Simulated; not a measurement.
Results of a calculation; reference values are marked as such.
Q: The radium ion Ra9+ is in [Xe] 4f14 5d10 6s1. Code: a radial shooting solver on a logarithmic mesh with Libxc functionals. Model: scalar-relativistic Kohn-Sham, r2SCAN, spin-polarised, spherical densities, finite nucleus; meta-GGA in the generalised Kohn-Sham scheme; Fermi nuclear charge, rms radius of each element as measured or else 0.836 A^(1/3) + 0.57 fm. Open shells are filled with parallel spins first. One electron is removed from 5p, 5s, 5d, 6s in turn, with full relaxation. Which removal costs least, and what does each cost?

A: 6s 142.47 eV; 5d 191.42 eV; 5p 286.79 eV; 5s 371.45 eV. The 6s electron leaves first.

Timing: 5 timed runs behind this needed 0.18 to 0.19 s of wall time each (median 0.19 s), on one thread (processor not recorded).
